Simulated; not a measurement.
Diphenyliodonium salts: PBE-D4/def2-TZVP single points on relaxed structures, gas phase. Core potentials for I, no spin–orbit coupling. Binding counts from free atoms in the multiplicity of their measured ground term, without zero-point energy. The structures are stationary points that may keep the symmetry of their start. Remarks come from the PBE and PBE0 runs and from stability tests at other levels; not every state was tested.

```tsv
species	atoms	state	geometry	HOMO (eV)	LUMO (eV)	gap (eV)	binding per atom (eV)	point group (within 0.1 Å)	remarks
diphenyliodonium chloride (C12H10ClI)	24	singlet	r2SCAN-D4/def2-SVP	-5.72	-4.00	1.72	4.93	–	–
diphenyliodonium iodide (C12H10I2)	24	singlet	PBE-D4/def2-SVP	-5.25	-4.31	0.93	4.90	–	restricted SCF unstable in HF
```

**Question.** Estimate the rows for diphenyliodonium dicyanamide (C14H10IN3) (singlet, PBE-D4/def2-SVP geometry).

**Answer.** 
```csv
species,atoms,state,geometry,HOMO (eV),LUMO (eV),gap (eV),binding per atom (eV),point group (within 0.1 Å),remarks
diphenyliodonium dicyanamide (C14H10IN3),28,singlet,PBE-D4/def2-SVP,-4.65,-3.49,1.16,5.19,Cs,restricted SCF unstable in HF
```

The gap (eV) runs from 0.93 (diphenyliodonium iodide) to 1.72 (diphenyliodonium chloride).

Time and hardware: 12 of the runs behind this (inputs of 24 to 28 atoms) took 4.7 s to 1.9 min of wall time each (median 20 s), on 2 to 4 threads of various AMD EPYC and Arm Neoverse processors, plus one NVIDIA H100 GPU for 6 of the runs. The hosts and some GPUs were shared, and the program was a development build.
